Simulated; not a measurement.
Reactions of `COB(N)O[SiH3]`.

Program: an electronic-structure code. Geometries: PBE0-D4/def2-TZVP. ΔE: electronic, gas phase. CBS: MP2 limit from def2 TZ/QZ plus the TZ coupled-cluster correction, frozen cores. This one scheme is used for every species, atoms too. Open shells (•) are unrestricted, without spin–orbit coupling. Spin–orbit coupling would lower the free atoms: a little for B, C, O, Si. def2 core potentials past Kr. For Br, Ga, Zr outer-core shells are correlated without core-valence functions, so the limit isn't a true one: a few kJ/mol of doubt a bond, and 10 to 20 or more in all where bonds break to atoms. Scalar relativity is left out up to krypton. Each species was taken in one conformer, which may not be the lowest.

```tsv
reaction	HF/CBS(def2) (eV)
`COB(N)O[SiH3]` + `[SH][GaH2]` → `COB(N)S` + `[SiH3][O][GaH2]`	0.99
`COB(N)O[SiH3]` → B• + C• + 8 H• + N• + 2 O• + Si•	41.73
`COB(N)O[SiH3]` + NH₃ → `COB(N)N` + `O[SiH3]`	0.51
`COB(N)O[SiH3]` + `[OH][GaH][Cl]` → `NB(Cl)O[SiH3]` + `C[O][GaH][OH]`	1.24
`COB(N)O[SiH3]` + `O[SiH3]` → `NB(O[SiH3])O[SiH3]` + CH₃OH	-0.02
`COB(N)O[SiH3]` + `[SiH3]O[SiH2]Br` → `NB(Br)O[SiH3]` + `CO[SiH2]O[SiH3]`	0.32
`COB(N)O[SiH3]` + `COCN` → `COC(N)[SiH3]` + `COB(N)O`	1.53
`COB(N)O[SiH3]` + `O[SiH](F)[SiH2]S` → `NB(S)O[SiH3]` + `CO[SiH2][SiH](O)F`	0.35
`COB(N)O[SiH3]` + CH₃OH → `COB(N)OC` + `O[SiH3]`	0.09
`COB(N)O[SiH3]` + `[F][Zr]([F])([F])[F]` → `COB(F)O[SiH3]` + `[NH2][Zr]([F])([F])[F]`	0.61
```

Give the CCSD(T)/CBS values in the same order. (Estimate.)

The calculation gave: 0.86, 56.59, 0.45, 1.02, 0.00, 0.24, 1.23, 0.41, 0.04, 0.65 eV.

Largest T1 diagnostic: 0.018, for `[F][Zr]([F])([F])[F]`.

Wall-clock times of runs on species here (4 to 14 atoms): PBE0-D4/def2-TZVP relaxation (25 runs), 2.4 s to 2.4 min each on 2 to 8 threads, plus one NVIDIA H100 GPU for 6 of the runs; PBE0-D4/def2-TZVP vibrational analysis (19 runs), 7.5 s to 3.4 min each on 2 to 8 threads, plus one NVIDIA H100 GPU for 3 of the runs. They ran on various AMD EPYC and Arm Neoverse processors (where recorded). Some hosts and some GPUs were shared, and the program was a development build.
